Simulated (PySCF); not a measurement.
This PySCF input asks for the NMR shieldings of SMILES C(=C\F)(/F)[C@@H]1[SiH2]C[C@@H]1S, C₅H₈F₂SSi; the geometry comes from GFN2-xTB.

```python
import basis_set_exchange as bse
import numpy as np
from pyscf import gto, dft
from pyscf.prop import nmr

atoms = """
F    -2.963119    1.011096   -1.228628
C    -2.665393    0.508804   -0.018889
C    -1.461957    0.014506    0.239012
F    -1.263554   -0.492290    1.479997
C    -0.310009   -0.101293   -0.675925
Si    0.666690   -1.754920   -0.412100
C     1.723603   -0.444433    0.490777
C     0.943549    0.673500   -0.212460
S     0.567563    2.141930    0.828219
H    -3.485921    0.554141    0.679057
H    -0.639664    0.192342   -1.670907
H    -0.006095   -2.770943    0.381836
H     1.228125   -2.247841   -1.666888
H     2.799571   -0.398615    0.337834
H     1.535422   -0.431899    1.563663
H     1.484157    1.044576   -1.083979
H     1.840034    2.513371    0.959472
"""
names = dict.fromkeys(["F", "C", "Si", "S", "H"], "pcSseg-1")
basis = {el: gto.basis.parse(bse.get_basis(n, elements=[el], fmt="nwchem")) for el, n in names.items()}
mol = gto.M(atom=atoms, basis=basis, charge=0, verbose=0)
mf = dft.RKS(mol, xc="PBE0")
mf.grids.level = 2
mf.grids.alignment = dft.numint.BLKSIZE   # the property module wants whole blocks of grid points
mf.conv_tol = 1e-9
mf.kernel()

calc = nmr.RKS(mf)   # GIAO
C = mf.mo_coeff
Co = C[:, mf.mo_occ > 0]
resp = mf.gen_response(singlet=True, hermi=2)
def vind(x):   # induced exchange potential for any number of trial vectors
    d = np.einsum("pi,xij,qj->xpq", C, 2 * x.reshape(-1, C.shape[1], Co.shape[1]), Co, optimize=True)
    return np.einsum("xpq,pi,qj->xij", resp(d - d.transpose(0, 2, 1)), C, Co, optimize=True).ravel()
mo1, _ = nmr.rhf.solve_mo1(calc, with_cphf=vind)
sigma = calc.kernel(mo1)
for i, s in enumerate(sigma):   # ppm
    w = np.linalg.eigvalsh((s + s.T) / 2)
    print("%2d %-2s iso %8.1f  s11 %8.1f  s22 %8.1f  s33 %8.1f" % (i, mol.atom_pure_symbol(i), w.mean(), *w))
```

Question: What does it print?

Answer: 
```
 0 F  iso    353.0  s11    292.4  s22    349.5  s33    417.3
 1 C  iso     37.5  s11    -36.7  s22     62.9  s33     86.3
 2 C  iso     21.9  s11    -62.6  s22     52.1  s33     76.2
 3 F  iso    331.7  s11    261.2  s22    348.0  s33    386.1
 4 C  iso    155.2  s11    137.5  s22    148.8  s33    179.4
 5 Si iso    390.1  s11    358.0  s22    392.0  s33    420.3
 6 C  iso    160.2  s11    137.1  s22    148.2  s33    195.5
 7 C  iso    144.1  s11    118.0  s22    154.8  s33    159.4
 8 S  iso    518.2  s11    271.5  s22    507.7  s33    775.4
 9 H  iso     24.2  s11     21.9  s22     23.5  s33     27.2
10 H  iso     28.5  s11     23.9  s22     27.5  s33     34.1
11 H  iso     26.8  s11     23.2  s22     25.1  s33     32.1
12 H  iso     27.0  s11     24.3  s22     24.5  s33     32.2
13 H  iso     29.9  s11     26.3  s22     26.8  s33     36.5
14 H  iso     29.7  s11     27.2  s22     28.7  s33     33.3
15 H  iso     27.6  s11     23.2  s22     27.8  s33     31.8
16 H  iso     29.6  s11     22.9  s22     26.9  s33     39.0
```

These numbers come from an equivalent density-fitted implementation of the same equations, which agrees with the script to about 0.01 ppm for H and up to a few tenths of a ppm for heavy atoms, so last digits may differ.

Question: Turn these shieldings into chemical shifts. Referencing at the same level of theory: CFCl3 for $^{19}$F (σref 170.95); $^{13}$C (σref 186.93), $^{29}$Si (σref 349.16), $^{1}$H (σref 31.72) against TMS; CS2 for $^{33}$S (σref 503.73).

Answer: Averaging equivalent atoms: F 3: -160.8; F 0: -182.1; C 2: 165.0; C 1: 149.4; C 7: 42.8; C 4: 31.7; C 6: 26.7; Si 5: -40.9; S 8: -14; H 9: 7.54; H 11: 4.89; H 12: 4.73; H 15: 4.10; H 10: 3.21; H 16: 2.12; H 14: 1.99; H 13: 1.82 ppm. Unscaled 19F shifts against computed CFCl3 carry errors that often reach 10 to 50 ppm.

Size and cost of the density-fitted run: 207 basis functions, 88 s wall time on 1 thread of an Arm Neoverse N1, shared host; peak memory 0.94 GiB.
